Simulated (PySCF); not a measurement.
Finite-field polarisability of Mg(2+) (magnesium, charge +2)

[Ne], closed-shell 1S. All numbers are calculated (PySCF 2.14, no relativity, point nucleus, in def2-TZVPPD). Frozen: 1s2. Energy changes in a uniform field (μhartree):

| axis | F (au) | HF | MP2 | CCSD | CCSD(T) |
| --- | --- | --- | --- | --- | --- |
| x | 0.025 | -103.943 | -108.448 | -108.207 | -108.461 |
| x | 0.05 | -415.914 | -433.960 | -432.996 | -434.011 |

**Question.** Derive α along x at CCSD(T) from the two fields.

**Answer.** With ΔE = −αF²/2 − γF⁴/24, α = −(16 ΔE(F) − ΔE(2F))/(6F²) = 0.3470 bohr³.

**Question.** And the mean polarisability at each level?

**Answer.** HF 0.3326, MP2 0.3470, CCSD 0.3462, CCSD(T) 0.3470 bohr³.
